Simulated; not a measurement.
Results at the PBE0-D4/def2-TZVP geometry: LUMO energy (PBE0/def2-TZVPP) 0.32 eV; HOMO energy (PBE/def2-TZVPP) -6.17 eV; LUMO energy (B3LYP/def2-TZVPP) 0.01 eV.

Each molecule was computed in one conformer, which needn't be the lowest.

(1) Which molecule gave them?
A. `C[SiH2]C[S][AlH2]`
B. `COBC=O`
C. `[SiH3]O[CH2][AlH][Cl]`
D. `[NH2][GeH]([OH])[CH2]Cl`

Results:

(1) D. The others give `[SiH3]O[CH2][AlH][Cl]`: -1.22, -6.27, -1.38; `COBC=O`: -2.12, -5.35, -2.36; `C[SiH2]C[S][AlH2]`: -1.14, -5.66, -1.33.

B3LYP here is the variant with VWN-RPA as its local correlation; programs differ in this.

Wall-clock time of a run on species here: PBE0-D4/def2-TZVP vibrational analysis, 2.7 min. It ran on 2 threads of Arm Neoverse V1. Shared host; development build.
